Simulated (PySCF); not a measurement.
Compound: (E)-3-methyl-2-hexene, C7H14.
SMILES with atom numbers: `[CH3:1]/[CH:2]=[C:3](\[CH3:4])[CH2:5][CH2:6][CH3:7]` (hydrogens: H8, H9, H10 on C1; H11 on C2; H12, H13, H14 on C4; H15, H16 on C5; H17, H18 on C6; H19, H20, H21 on C7)

Method used: PBE0-D3(BJ)/def2-SVP geometry optimisation, gas phase in PySCF.

(1) List the bond lengths, angles and torsions at this level.

## Answers

(1) 
```tsv
bond	length (Å)	order
C1–C2	1.501	single
C2=C3	1.343	double
C3–C4	1.500	single
C3–C5	1.506	single
C5–C6	1.532	single
C6–C7	1.520	single
C1–H8, C1–H9, C1–H10	1.102	single
C2–H11	1.097	single
C4–H12, C4–H13, C4–H14	1.101	single
C5–H15, C5–H16	1.104	single
C6–H17, C6–H18	1.103	single
C7–H19, C7–H20, C7–H21	1.101	single
```

Bonds in one row agree within 0.01 Å and their mean is given. Orders are formal, as drawn. A selection of angles:
```tsv
angle	degrees
C2–C1–H8	112.4
H8–C1–H9	106.9
C1–C2–C3	126.5
C1–C2–H11	116.5
C3–C2–H11	117.0
C2–C3–C4	122.9
C2–C3–C5	121.0
C4–C3–C5	116.1
C3–C4–H12	110.7
C3–C4–H13	112.7
H12–C4–H13	107.9
H12–C4–H14	106.3
C3–C5–C6	114.4
C3–C5–H15	109.0
C6–C5–H15	109.1
H15–C5–H16	106.5
C5–C6–C7	113.4
C5–C6–H17	108.5
C5–C6–H18	109.6
C7–C6–H17	109.8
H17–C6–H18	105.5
C6–C7–H19	111.1
H19–C7–H20	107.7
```

Dihedral angles: C1–C2–C3–C4 0° (synperiplanar); C2–C3–C5–C6 -118° (anticlinal); C3–C5–C6–C7 61° (synclinal). The mirror-image conformer, all signs reversed, is as good.

Of the pairs four or more bonds apart, C1···H13 is among the closest relative to their van der Waals radii: 2.62 Å, 90 % of the sum of Bondi's values. The 6 C–C bonds span 1.343 Å (C2=C3, drawn double) to 1.532 Å (C5–C6, drawn single), a spread of 0.189 Å.

Point group: C1 (no symmetry element, even within 0.4 Å). Stationary, but not proved a minimum. The numbers are those of one conformer.

The run took 3.0 min wall on an Intel Xeon Platinum 8488C with one thread, no GPU, shared host, and the process peaked at 0.78 GiB of memory. This is the geometry optimisation.
